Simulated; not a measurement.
Caution: the highest occupied level lies above zero: the isolated polyanion is unbound against loss of an electron, or held by its Coulomb barrier alone, so the level follows the basis.  The multiplicity was assumed; other spin states weren't computed.

B3LYP has the VWN-RPA correlation part, as in Gaussian. 

Cartesian coordinates (Å):
```xyz
26

V     -0.2454     0.2508     1.1013
O     -1.8784     0.5958    -0.0009
C     -1.8675     1.7620    -0.6205
C     -2.9387     2.3054    -1.3636
C     -2.8143     3.5664    -2.0001
C     -1.6174     4.2919    -1.8984
C     -0.5274     3.7671    -1.1587
C     -0.6273     2.5138    -0.5151
O      0.3296     1.9342     0.1867
O      1.6547    -0.3669     1.0058
C      1.7879    -1.6805     0.9780
C      3.0131    -2.3814     1.0301
C      3.0412    -3.7983     0.9820
C      1.8442    -4.5237     0.8804
C      0.6016    -3.8428     0.8257
C      0.5476    -2.4322     0.8729
O     -0.5535    -1.7051     0.8184
O     -0.5856     0.5981     2.6272
H     -3.8713     1.7186    -1.4341
H     -3.6647     3.9755    -2.5756
H     -1.5202     5.2754    -2.3934
H      0.4230     4.3218    -1.0691
H      3.9442    -1.7931     1.1075
H      4.0100    -4.3286     1.0258
H      1.8654    -5.6282     0.8439
H     -0.3505    -4.3958     0.7435
```
Charge -2, spin multiplicity 2.

Q: What charge on the central atom (Mulliken), total energy and highest occupied spin orbital does the program with B3LYP-D3(BJ)/def2-SVP // PBE-D3(BJ)/def2-SVP give?

A: 
```json
{
  "charge on the central atom (Mulliken)": "0.87 e",
  "total_energy": "-1781.7779 Ha",
  "highest_occupied_spin_orbital": "2.16 eV"
}
```
